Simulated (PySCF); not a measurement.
# [Ni(NCS)6]4-: what the settings change

The complex [Ni(NCS)6]4- (charge -4) contains Ni(II), shell d8. The structure is a PBE0-D3(BJ)/def2-SVP, IEF-PCM water geometry optimised for multiplicity 3; coordination octahedral, point group C1, metal–donor distances 2.06–2.10 Å.

```
19

Ni    0.0000    0.0000    0.0000
N    -0.0226    2.0860    0.0227
C    -0.0382    3.2602    0.0765
S    -0.0481    4.8966    0.1663
N     0.0149   -2.0851    0.0277
C     0.0363   -3.2594   -0.0003
S     0.0701   -4.9004   -0.0358
N    -0.0148   -0.0081    2.0827
C    -0.0025   -0.0676    3.2580
S     0.0248   -0.1761    4.8866
N     0.0255   -0.0031   -2.0558
C     0.0284    0.0388   -3.2287
S     0.0394    0.1050   -4.8599
N     2.0926   -0.0223   -0.0141
C     3.2668   -0.0109   -0.0414
S     4.9065    0.0161   -0.0843
N    -2.0973    0.0153    0.0268
C    -3.2745    0.0010    0.0508
S    -4.9031   -0.0224    0.0819
```

Method (PySCF 2.14, density fitting): CASSCF(8,5) with orbitals averaged over all microstates of the shell, strongly contracted NEVPT2 on the averaged canonical orbitals; basis x2c-TZVPall on the metal, x2c-SVPall elsewhere; spin-free X2C; IEF-PCM water; spin-orbit coupling by state interaction with the mean-field operator over all roots.

Base run: NEVPT2 ground state 3A2g-like, next 3T2g-like at 10041, then 3T2g-like at 10300 cm⁻¹, 10Dq(CASSCF) 7703, B(CASSCF) 1266, ζ 650 cm⁻¹, D 1.21 cm⁻¹, g 2.219 2.225 2.231, μeff(300 K) 3.21 μB.

(1) What happens with orbitals averaged over the highest spin alone?

NEVPT2 lifts 3T2g-like from 7701 to 10041 cm⁻¹; on the d shell alone it tends to overshoot states that fill the eg-type orbitals. The geometry optimisation stopped short of its thresholds.

## Answers

(1) NEVPT2 ground state 3A2g-like, next 3T2g-like at 9868, then 3T2g-like at 10124 cm⁻¹, 10Dq(CASSCF) 7698, B(CASSCF) 1270, ζ 651 cm⁻¹, D 1.24 cm⁻¹, g 2.224 2.230 2.236, μeff(300 K) 3.22 μB.

Timing: of two timed runs behind this (inputs of 19 atoms), the shorter took 2.6 min of wall time and the longer 2.7 min, on one thread of Arm Neoverse V2. The hosts were shared with other jobs, which can slow a run.
